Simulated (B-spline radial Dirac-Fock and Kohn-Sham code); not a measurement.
Form factor and incoherent scattering function of Po²²⁺

System: polonium as Po²²⁺, [Kr] 4d10 4f14 5s2.

Model: Dirac-Fock orbitals of the configuration average with a finite nucleus. Program: a radial atomic solver. f₀ is the Fourier transform of the spherical electron density, S the Waller-Hartree incoherent function, and s = sin θ/λ. The electron scattering factor follows from the Mott-Bethe formula f_e = 0.023934 Å⁻¹·(Z − f₀)/s².

```csv
s (Å⁻¹),f₀,S,f_e (Å)
0,62.000,0.000,–
0.03,61.948,0.047,586.430
0.04,61.908,0.084,330.469
0.05,61.856,0.130,211.994
0.06,61.793,0.187,147.637
0.08,61.633,0.331,83.644
0.1,61.429,0.513,54.022
0.13,61.040,0.855,32.516
0.16,60.556,1.273,21.918
0.2,59.770,1.934,14.498
0.25,58.577,2.898,9.735
0.32,56.564,4.427,6.413
0.4,53.868,6.313,4.507
0.51,49.706,8.959,3.156
0.64,44.506,12.015,2.308
0.81,37.918,15.841,1.681
1.02,30.892,20.259,1.222
1.28,24.374,25.083,0.871
1.62,19.028,30.441,0.593
2.04,15.464,36.072,0.394
2.58,12.674,41.680,0.256
3.25,9.773,46.319,0.168
4.1,7.010,50.137,0.110
```

f₀ starts at the number of electrons, 62, and has fallen to half at s ≈ 1.02 Å⁻¹. The sum of ⟨r²⟩ over the electrons is 7.812 bohr². For an ion f_e diverges as s goes to zero, because of the net charge.

Values without a named source are computed, but for edge energies of neutral atoms, which are taken from tables.
